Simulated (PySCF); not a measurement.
Caution: the highest occupied level lies above zero, a sign of self-interaction error and of too few diffuse functions.

## H$_{3}$BFSi, SMILES `F[B-][SiH3]` (charge -1, multiplicity 3)

The numbers are results of B3LYP-D3(BJ)/def2-TZVPD // B3LYP-D3(BJ)/def2-SVPD in PySCF, not measurements.

```yaml
highest_occupied_spin_orbital: 1.35 eV
total_energy: -11321.54 eV
cost: around 60 core-seconds (rough)
```

Bonded distances (Å): F1–B2 1.399, B2–Si3 1.960, Si3–H4 1.508, Si3–H5 1.538, Si3–H6 1.538. Bond angles (°): F1–B2–Si3 128.6, B2–Si3–H4 109.8, B2–Si3–H5 120.1, B2–Si3–H6 120.1, H4–Si3–H5 102.7, H4–Si3–H6 102.7, H5–Si3–H6 98.8.
Charge -1, spin multiplicity 3.
